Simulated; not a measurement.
C15H15Br3MoN3⁺, that is mer-MoBr3(py)3 with one electron fewer. Total charge 1; triplet. Geometry r2SCAN-D4/def2-SVP, that of the neutral quartet; atoms count from 1.

```xyz
37

Mo    0.696    0.696    0.507
Br    0.707   -0.971    2.478
Br    0.509    2.187   -1.591
Br    2.290    2.290    1.668
N    -0.699   -0.700   -0.508
C    -1.798   -0.240   -1.145
C    -2.701   -1.086   -1.783
C    -2.458   -2.462   -1.787
C    -1.316   -2.938   -1.138
C    -0.470   -2.032   -0.504
H    -1.926    0.845   -1.150
H    -3.578   -0.660   -2.276
H    -3.146   -3.150   -2.287
H    -1.079   -4.004   -1.109
H     0.413   -2.362    0.050
N    -1.035    1.731    1.376
C    -2.051    1.049    1.947
C    -3.163    1.685    2.491
C    -3.229    3.079    2.457
C    -2.174    3.785    1.876
C    -1.097    3.080    1.344
H    -1.936   -0.038    1.979
H    -3.956    1.085    2.943
H    -4.087    3.608    2.882
H    -2.173    4.876    1.830
H    -0.247    3.584    0.879
N     2.377   -0.389   -0.398
C     2.379   -0.718   -1.707
C     3.429   -1.413   -2.300
C     4.528   -1.777   -1.517
C     4.529   -1.428   -0.165
C     3.439   -0.738    0.360
H     1.514   -0.382   -2.285
H     3.382   -1.653   -3.364
H     5.371   -2.318   -1.954
H     5.366   -1.682    0.489
H     3.391   -0.442    1.410
```

In the def2 sets Mo takes a core potential; there is no spin–orbit coupling. Single mean-field runs in def2-TZVP are fitted with def2-universal-jkfit.

(1) Estimate the Mulliken populations of the heavy atoms from the PBE0/def2-TZVP orbitals of the program.

(2) Where does the spin sit?

(3) And the Mayer bond orders between heavy atoms (over 0.3)?

Answers

(1) 
| atom | charge (e) | spin (α − β) | d electrons |
| --- | --- | --- | --- |
| Mo1 | 0.32 | 2.17 | 4.19 |
| Br2 | -0.25 | -0.03 | – |
| Br3 | -0.25 | -0.03 | – |
| Br4 | -0.21 | -0.04 | – |
| N5 | -0.19 | -0.05 | – |
| C6 | 0.00 | 0.01 | – |
| C7 | -0.09 | -0.01 | – |
| C8 | -0.11 | 0.02 | – |
| C9 | -0.09 | -0.01 | – |
| C10 | 0.00 | 0.01 | – |
| N16 | -0.13 | -0.07 | – |
| C17 | 0.00 | 0.03 | – |
| C18 | -0.10 | -0.02 | – |
| C19 | -0.10 | 0.03 | – |
| C20 | -0.10 | -0.02 | – |
| C21 | 0.03 | 0.03 | – |
| N27 | -0.13 | -0.07 | – |
| C28 | 0.00 | 0.03 | – |
| C29 | -0.10 | -0.02 | – |
| C30 | -0.10 | 0.03 | – |
| C31 | -0.10 | -0.02 | – |
| C32 | 0.03 | 0.03 | – |
Mulliken values depend strongly on the basis.

(2) Summed by element: Mo 2.17, Br -0.10, N -0.19, C 0.13, H -0.01, of 2 unpaired in all. Largest on single atoms: Mo1 2.17, N16 -0.07, N27 -0.07.

(3) Mo1–Br2 1.24 (2.58 Å); Mo1–Br3 1.24 (2.58 Å); Mo1–Br4 1.25 (2.54 Å); Mo1–N5 0.46 (2.22 Å); Mo1–N16 0.51 (2.20 Å); Mo1–N27 0.51 (2.20 Å); N5–C6 1.30 (1.35 Å); N5–C10 1.30 (1.35 Å); C6–C7 1.47 (1.39 Å); C7–C8 1.43 (1.40 Å); C8–C9 1.43 (1.40 Å); C9–C10 1.47 (1.39 Å); N16–C17 1.30 (1.35 Å); N16–C21 1.30 (1.35 Å); C17–C18 1.48 (1.39 Å); C18–C19 1.43 (1.40 Å); C19–C20 1.44 (1.40 Å); C20–C21 1.48 (1.39 Å); N27–C28 1.30 (1.35 Å); N27–C32 1.30 (1.35 Å); C28–C29 1.48 (1.39 Å); C29–C30 1.43 (1.40 Å); C30–C31 1.44 (1.40 Å); C31–C32 1.48 (1.39 Å).
